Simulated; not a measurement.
The numbers below are computed, except where a source is named.
Correlation energies from several functionals, in hartree. Species: K+ [Ar]; Fr [Rn] 7s1; Ra2+ [Rn]. Code: a radial shooting solver on a logarithmic mesh with Libxc functionals. Model: non-relativistic Kohn-Sham, exchange-only B88, spin-polarised, spherical densities, point nucleus. Every spin shell is full or empty, so the densities are truly spherical. Functionals are evaluated on that one density, not self-consistently.

functional        K+       Fr     Ra2+
PW92         -1.4702  -9.0757  -9.1239
VWN5         -1.4770  -9.1116  -9.1600
PZ           -1.4677  -9.0863  -9.1349
Wigner      -0.93930  -4.6652  -4.6654
Chachiyo     -1.4443  -8.9792  -9.0279
PBE         -0.72316  -5.3659  -5.3933
PBEsol      -0.83888  -6.0015  -6.0297
P86         -0.82177  -6.0344  -6.0605
AM05         -1.3371  -8.5618  -8.6109
OP (B88)    -0.74837  -4.6116  -4.6344
TPSS        -0.72760  -5.3620  -5.3909
revTPSS     -0.74406  -5.4076  -5.4345
SCAN        -0.70907  -5.3963  -5.4151
r2SCAN      -0.71603  -5.4168  -5.4362
Tao-Mo      -0.66888  -5.2466  -5.2759

Run times: 3 timed runs behind this took 0.14 to 0.33 s of wall time each, on one thread (processor not recorded).
